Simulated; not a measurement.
`C[S][GaH][Cl]` + `OB(Cl)Cl` → `[Cl][GaH][Cl]` + `CSB(O)Cl`  (redistribution)

Gas-phase electronic energies from the program, PBE0-D4/def2-TZVP geometries. CCSD(T)/CBS adds triple-zeta CCSD(T) − MP2 to the extrapolated MP2 energy (def2 sets, frozen cores). This one scheme is used for every species. DFT in def2-TZVPP. B3LYP here is the variant with VWN-RPA as its local correlation; programs differ in this. For Ga outer-core shells are correlated without core-valence functions, which leaves a few kJ/mol of doubt a bond. Scalar relativity is left out up to krypton. Each species was taken in one conformer, which may not be the lowest.

**Question.** Is it downhill or uphill in electronic energy at CCSD(T)/CBS, and by how much? (Estimate.)

**Answer.** The program gave: Downhill: ΔE = -15.8 kJ/mol.

**Question.** What do these levels give: r2SCAN-D4, PBE0-D4, B3LYP-D4, ωB97X-V, B2PLYP, PBE, r2SCAN, B3LYP, HF/def2-QZVPP, MP2/def2-QZVPP, HF/CBS(def2), MP2/CBS(def2)? (Estimate.)

**Answer.** The calculation gave: r2SCAN-D4 -17.1, PBE0-D4 -16.3, B3LYP-D4 -16.2, ωB97X-V -19.9, B2PLYP -18.1, PBE -14.3, r2SCAN -17.3, B3LYP -18.1, HF/def2-QZVPP -28.4, MP2/def2-QZVPP -16.0, HF/CBS(def2) -28.4, MP2/CBS(def2) -15.3 kJ/mol.

Largest T1 diagnostic among the species: 0.012.

From PBE to PBE0 (25 % exact exchange), in def2-TZVPP and without D4, ΔE moves by −3.1 kJ/mol. In def2-TZVPP, CCSD(T) changes the Hartree–Fock value by +10.9 kJ/mol (the triples alone add +1.5 kJ/mol) and MP2 changes it by +11.4 kJ/mol.

Wall times of runs on species here (4 to 9 atoms): PBE0-D4/def2-TZVPP single point (4 runs), 1.8 to 3.7 s each on 2 to 4 threads; CCSD(T)/def2-TZVPP single point (4 runs), 4.5 s to 1.7 min each on 2 to 4 threads, plus one NVIDIA H100 GPU for one of the runs. They ran on AMD EPYC 7R13 or Arm Neoverse V1 (where recorded). Some hosts and some GPUs were shared, and the program was a development build.
